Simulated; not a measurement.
The gradient vanishes at this geometry of IrH4.

```xyz
5

Ir     0.0797    -0.1425    -0.1156
H     -0.0158    -0.0053     1.4122
H      1.6375     0.2252    -0.3986
H     -0.6347     1.1724    -0.4658
H     -1.0667    -1.2498    -0.4321
```
Charge 0, spin multiplicity 2.

### Question
Minimum or saddle, according to CCSD(T)/def2-TZVP with def2 ECPs, unrestricted, no frozen orbitals?

### Answer
Minimum. Vibrational wavenumbers (cm⁻¹): 179, 331, 464, 799, 952, 1906 (the lowest ones). No other multiplicity that converged ends lower. At this point <S²> of the reference = 0.77. Frozen orbitals beyond the core potentials: 0. Spin–orbit coupling is left out, which matters for heavy atoms.
